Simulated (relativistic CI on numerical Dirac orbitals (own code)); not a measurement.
## Line list: Electric-dipole lines, Mc XLV

Computed by Dirac-Coulomb-Breit CI, KLI orbitals optimised for each configuration, model QED (radiative potential, 1s self-energy scaled to tabulated hydrogen-like ionisation energies up to Z = 110 and extrapolated), unscaled Slater integrals (own radial code, finite nucleus).

CI space (outside the closed core [Kr] 4d10 4f14): 5s2.5p6.5d3, 5s2.5p6.5d2.5f, 5s2.5p5.5d4, 5s2.5p6.5d2.5g, 5s2.5p6.5d2.6s, 5s2.5p5.5d3.5f, 5s.5p6.5d4, 5s2.5p6.5d.5f.6s, 5s2.5p5.5d3.5g, 5s2.5p6.5d2.6p, 5s.5p6.5d3.5f, 5s2.5p6.5d.5f.5g, 5s2.5p6.5d2.6d, 5s.5p6.5d3.5g, 5s2.5p6.5d2.7s, 5s2.5p6.5d2.6g, 5s.5p6.5d3.6s, 5s2.5p6.5d2.8s, 5s2.5p6.5d.5f2, 5s2.5p6.5f3, 5s2.5p6.5f2.5g, 5s2.5p6.5f2.6s, 5s2.5p5.5d.5f3, 5s2.5p6.5d.6s2, 5s2.5p6.5f.6s2, 5s2.5p6.5g.6s2, 5s2.5p5.5d.5f.6s2, 5s.5p6.5d2.6s2, 5s.5p6.5d.5f.6s2, 5s.5p6.5d.5g.6s2, 5s.5p5.5d2.5f.6s2. Double excitations out of closed p, d and f shells are left out; levels of such configurations are missing from the list, as are those of other unlisted configurations, and high levels can miss mixing partners. These lack a partner that the ground configuration has and come out too high: 5s2.5p5.5d3.5g, 5s2.5p6.5d2.6p, 5s.5p6.5d3.5f, 5s2.5p6.5d2.6d, 5s.5p6.5d3.5g.

| λ vac (Å) | Lower | Upper | A (s⁻¹) | E lower (eV) | E upper (eV) |
| --- | --- | --- | --- | --- | --- |
| 24.721 | 5s2.5p6.5d3 2D_3/2 [1] | 5s2.5p5.5d4 4D°_1/2 [330] | 1.91e+13 | 0.000 | 501.534 |
| 41.542 | 5s2.5p6.5d3 4F_5/2 [2] | 5s2.5p6.5d2.5f 2F°_7/2 [155] | 1.83e+12 | 44.419 | 342.874 |
| 41.654 | 5s2.5p6.5d3 2D_3/2 [1] | 5s2.5p6.5d2.5f 4G°_5/2 [89] | 5.72e+12 | 0.000 | 297.655 |
| 41.726 | 5s2.5p6.5d3 2H_9/2 [4] | 5s2.5p6.5d2.5f 2I°_11/2 [162] | 5.21e+12 | 48.153 | 345.289 |
| 41.903 | 5s2.5p6.5d3 4P_3/2 [3] | 5s2.5p6.5d2.5f 4D°_3/2 [153] | 3.71e+12 | 46.256 | 342.140 |
| 41.950 | 5s2.5p6.5d3 4F_5/2 [2] | 5s2.5p5.5d4 2F°_7/2 [147] | 1.67e+12 | 44.419 | 339.975 |
| 42.051 | 5s2.5p6.5d3 2G_7/2 [6] | 5s2.5p6.5d2.5f 4G°_9/2 [157] | 4.19e+12 | 48.322 | 343.165 |
| 42.276 | 5s2.5p6.5d3 2H_9/2 [4] | 5s2.5p6.5d2.5f 2H°_11/2 [151] | 2.15e+12 | 48.153 | 341.430 |
| 42.742 | 5s2.5p6.5d3 4F_7/2 [8] | 5s2.5p6.5d2.5f 2G°_9/2 [197] | 2.13e+12 | 92.042 | 382.117 |
| 42.899 | 5s2.5p6.5d3 4F_9/2 [9] | 5s2.5p6.5d2.5f 4G°_11/2 [199] | 3.64e+12 | 94.001 | 383.016 |
| 42.953 | 5s2.5p6.5d3 2D_5/2 [7] | 5s2.5p6.5d2.5f 2D°_5/2 [163] | 3.95e+12 | 56.867 | 345.521 |
| 42.954 | 5s2.5p6.5d3 2H_11/2 [13] | 5s2.5p6.5d2.5f 2I°_13/2 [205] | 5.30e+12 | 97.329 | 385.973 |
| 43.132 | 5s2.5p6.5d3 2D_5/2 [7] | 5s2.5p6.5d2.5f 4D°_7/2 [159] | 3.44e+12 | 56.867 | 344.321 |
| 43.177 | 5s2.5p6.5d3 2F_7/2 [14] | 5s2.5p6.5d2.5f 2G°_9/2 [208] | 4.78e+12 | 100.221 | 387.376 |
| 43.970 | 5s2.5p6.5d3 2H_9/2 [4] | 5s2.5p6.5d2.5f 2G°_9/2 [131] | 2.76e+12 | 48.153 | 330.130 |
| 47.801 | 5s2.5p6.5d3 2G_9/2 [17] | 5s2.5p6.5d2.5f 2H°_11/2 [214] | 3.79e+12 | 141.696 | 401.072 |
| 47.960 | 5s2.5p6.5d3 2D_5/2 [19] | 5s2.5p6.5d2.5f 2F°_7/2 [219] | 3.78e+12 | 150.082 | 408.597 |
| 48.040 | 5s2.5p6.5d3 2G_9/2 [17] | 5s2.5p6.5d2.5f 2G°_9/2 [213] | 3.72e+12 | 141.696 | 399.782 |
| 48.912 | 5s2.5p6.5d3 2H_11/2 [13] | 5s2.5p6.5d2.5f 2H°_11/2 [172] | 2.28e+12 | 97.329 | 350.814 |
| 49.314 | 5s2.5p6.5d3 2H_9/2 [4] | 5s2.5p5.5d4 2G°_7/2 [91] | 1.62e+12 | 48.153 | 299.572 |

Terms are leading LS components. Brackets give the number of a level in order of energy, since labels repeat. The list gives strong lines, with weight on those to low levels, without lines whose two gauges differ by over a factor of 2.5, among the lowest 400 of 8106 levels, so that lines to higher ones, which can be the strongest, are missing. Levels whose partners in the same complex of configurations lie outside the list can be far off, and so can their lines. Rates are taken at the computed energies, electric ones in the length gauge.

At this charge energies of transitions that change n are usually good to better than 1 %, and those within a shell (Δn = 0) to a few per cent.

LS names give the leading component of a level, which can be under half, so a name can repeat, a term be missing and a line seem to break the LS rules.

Cost: the run behind this took 9.8 s on one thread of Arm Neoverse V2. The host was shared with other jobs.
